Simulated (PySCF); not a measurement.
Geometries of 2 isomers of C2H8SSi, from PBE0-D3(BJ)/def2-SVP geometry optimisation, gas phase (PySCF). One conformer each, no zero-point energy, no frequencies.

**Question.** Which is lower in electronic energy at this level?
A.
```xyz
12
angstrom
C      2.387    0.275    0.353
S      0.870   -0.088    1.259
C     -0.333   -0.027   -0.085
Si    -2.078   -0.398    0.546
H      2.345    1.269   -0.117
H      2.588   -0.488   -0.415
H      3.208    0.264    1.083
H     -0.080   -0.768   -0.864
H     -0.336    0.970   -0.558
H     -2.483    0.608    1.571
H     -2.130   -1.763    1.149
H     -3.026   -0.334   -0.608
```
B.
```xyz
12
angstrom
C     -2.208    0.281   -0.074
Si    -0.470   -0.405   -0.183
S      0.836    0.965    0.824
C      2.424    0.109    0.572
H     -2.918   -0.397   -0.572
H     -2.270    1.266   -0.562
H     -2.517    0.395    0.976
H     -0.039   -0.564   -1.610
H     -0.381   -1.757    0.455
H      2.427   -0.882    1.048
H      3.199    0.728    1.045
H      2.660    0.007   -0.497
```

**Answer.** B. That is `C[SiH2]SC`, 26.1 kcal/mol below the other.

```
   SMILES      atoms numbered as above      E (Eh)  relative (kcal/mol)  relative (kJ/mol)  dipole (D)
C[SiH2]SC  [CH3:1][SiH2:2][S:3][CH3:4]  -768.11044                  0.0                0.0        0.92
CSC[SiH3]  [CH3:1][S:2][CH2:3][SiH3:4]  -768.06889                 26.1              109.1        1.83
```

Run times: of two timed runs behind this (PBE0-D3(BJ)/def2-SVP geometry optimisation; inputs of 12 atoms), the shorter took 10 s of wall time and the longer 15 s, on one thread of Arm Neoverse V1 (where recorded). Some hosts were shared with other jobs.
